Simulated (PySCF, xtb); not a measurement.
B(Cl)2(Et) (C2H5BCl2), SMILES B(Cl)(CC)Cl.

Geometry optimised at B3LYP-D3(BJ)/def2-SVP. The values are those of a single conformer.

Method: IEF-PCM-B3LYP/def2-SVP (PySCF 2.14.0).

The values are the electrostatic part of the solvation free energy, E(continuum) − E(gas) at the gas-phase geometry, in a cavity of scaled van der Waals radii (PySCF's table); cavitation and dispersion terms are not included. In vacuum the orbital gap is 7.32 eV. The dipole moment in vacuum is 1.29 D.

Q: Estimate the values in water (ε = 78.36), ethanol (ε = 24.85), N,N-dimethylformamide (ε = 37.22). (Estimate from the structure and the level; the computed values follow.)

A: 
```json
[
 {"solvent": "water", "ε": "78.36", "ΔG(elec) (kcal/mol)": "-1.3", "dipole (D)": "1.64", "gap (eV)": "7.41"},
 {"solvent": "ethanol", "ε": "24.85", "ΔG(elec) (kcal/mol)": "-1.2", "dipole (D)": "1.62", "gap (eV)": "7.41"},
 {"solvent": "N,N-dimethylformamide", "ε": "37.22", "ΔG(elec) (kcal/mol)": "-1.3", "dipole (D)": "1.63", "gap (eV)": "7.41"}
]
```

For comparison, GFN2-xTB/ALPB(water) (xtb, at the GFN2-xTB geometry, all terms of that model) gives -1.9 kcal/mol.
